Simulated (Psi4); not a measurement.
Here is a job for Psi4.
```
memory 2 GB

molecule mol {
0 1
C     1.764268    0.153370    0.251082
C     0.439306    0.398398   -0.445178
C    -0.706081    0.823271    0.490467
N    -1.250316   -0.535239    0.423260
C    -0.387612   -0.871586   -0.712024
H     2.197030    1.094769    0.583661
H     1.615083   -0.488109    1.115707
H     2.464725   -0.329877   -0.427118
H     0.580998    1.042137   -1.314973
H    -0.418285    1.108741    1.504784
H    -1.347983    1.604411    0.067227
H    -2.248491   -0.611592    0.266519
H     0.132465   -1.822290   -0.574766
H    -0.882612   -0.872239   -1.689943
}

set {
  basis def2-sv(p)
  reference rks
}

energy('cam-b3lyp')
print_variables()
```

**Question.** Predict the number of basis functions from CAM-B3LYP/def2-SV(P) (Psi4 1.11).

**Answer.** 88

**Question.** Predict the nuclear repulsion energy from CAM-B3LYP/def2-SV(P).

**Answer.** 188.3946 Eh

**Question.** Predict the dipole moment from CAM-B3LYP/def2-SV(P).

**Answer.** 1.30 D

**Question.** Estimate the total energy that CAM-B3LYP/def2-SV(P) returns for this input.

**Answer.** -212.252264 Ha
